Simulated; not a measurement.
Values are calculated unless marked as measured or tabulated.
The astatine anion At-, [Rn], held by a Watson sphere: a shell of charge +1 at radius R that stands for the Madelung well of a crystal (potential energy -1/R inside, -1/r outside, in hartree with lengths in bohr). Level of theory: scalar-relativistic Kohn-Sham, LDA (Slater exchange, Perdew-Wang correlation), spin-polarised, spherical densities, finite nucleus; Fermi nuclear charge, rms radius of each element as measured or else 0.836 A^(1/3) + 0.57 fm (a radial shooting solver on a logarithmic mesh with Libxc functionals). Response by self-consistent Sternheimer equations with the Hartree and adiabatic LDA kernel, the relativistic mass of each level held fixed and spin-orbit coupling left out. The sphere does not respond.

| R (bohr) | e(5d) (eV) | e(6s) (eV) | e(6p) (eV) | <r> 6p (bohr) | sum of <r^2> (bohr^2) | X-ray form factor at sin(theta)/lambda = 0.1 1/angstrom | alpha (bohr^3) |
|---|---|---|---|---|---|---|---|
| 3.12 | -38.816 | -19.246 | -6.954 | 2.690 | 86.79 | 80.669 | 49.31 |
| 3.14 | -38.798 | -19.223 | -6.935 | 2.692 | 86.88 | 80.666 | 49.55 |
| 3.18 | -38.763 | -19.177 | -6.898 | 2.697 | 87.06 | 80.659 | 50.05 |
| 3.62 | -38.393 | -18.704 | -6.485 | 2.740 | 88.91 | 80.597 | 55.63 |
| 4.34 | -37.819 | -18.027 | -5.825 | 2.791 | 91.26 | 80.528 | 64.67 |
| 4.46 | -37.727 | -17.924 | -5.721 | 2.797 | 91.57 | 80.520 | 66.10 |
| 6.13 | -36.591 | -16.721 | -4.494 | 2.849 | 94.35 | 80.462 | 82.36 |

Time and hardware: 7 timed runs behind this needed 0.67 to 0.7 s of wall time each (median 0.67 s), on one thread (processor not recorded).
